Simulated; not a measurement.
A barrier at the coupled-cluster level

Start structure (CH6AlClO, singlet), relaxed at PBE0-D4/def2-TZVP:

| atom | x (Å) | y (Å) | z (Å) |
| --- | --- | --- | --- |
| Al1 | -0.2685 | 0.4461 | 0.3445 |
| H2 | 0.6408 | 1.2104 | 1.4140 |
| C3 | 0.2004 | 0.2887 | -1.5363 |
| O4 | -1.8803 | 0.0805 | 0.7705 |
| H5 | 1.7012 | -1.1495 | 1.9363 |
| Cl6 | 0.9521 | -1.8790 | 1.1921 |
| H7 | 1.2748 | 0.1448 | -1.6821 |
| H8 | -0.0811 | 1.1947 | -2.0832 |
| H9 | -0.3219 | -0.5472 | -2.0102 |
| H10 | -2.2177 | 0.2105 | 1.6546 |

The step: CH₅AlO ([CH3][AlH][OH]) + HCl → CH₄AlClO ([CH3][Al]([OH])[Cl]) + H₂; bonds formed: Al1–Cl6, H2–H5; bonds broken: Al1–H2, H5–Cl6. Program: an electronic-structure code. Basis: def2-TZVPP and def2-QZVPP. Cores are frozen in the correlated methods. Extrapolation: Hartree–Fock as exp(−7.88 √X), correlation as X^−2.97. Energies below are by CCSD(T) at an estimated basis limit (MP2 extrapolated from triple and quadruple zeta, plus CCSD(T) − MP2 in triple zeta).

(1) What are the electronic barrier and the energy of the step, from the start structure to the end structure? (To be estimated.)

T1 diagnostic: at most 0.011.

Answers

(1) By the calculation: Barrier 17.6 kJ/mol; step energy -142.8 kJ/mol (downhill); reverse barrier, their difference, 160.5 kJ/mol. Barrier and step energy count from the start structure, the reverse barrier from the end structure.

The saddle point: One imaginary mode of 267i cm⁻¹.
```tsv
pair	start (Å)	saddle (Å)	end (Å)
Al1–Cl6	2.76	2.61	2.11
H2–H5	2.64	1.40	0.75
Al1–H2	1.60	1.65	2.46
H5–Cl6	1.28	1.37	3.10
```

Zero-point energy (harmonic, PBE0-D4): ZPE is 169.0 kJ/mol at the start and 167.8 kJ/mol at the saddle, so the barrier goes from 17.6 to 16.3 kJ/mol.

Labels in which every atom is bracketed show which atoms are joined, not bond orders.

For scale, one of the runs: CCSD(T)/def2-TZVPP, 230 basis functions, launched by `dft run in.yaml --threads 4 --pin off --events-out ev --progress --plain --max-ram 9574MiB`. Time: 97 s of wall clock on 4 CPU threads of an Intel Xeon; the host was shared. Peak host memory: 3.8 GiB.
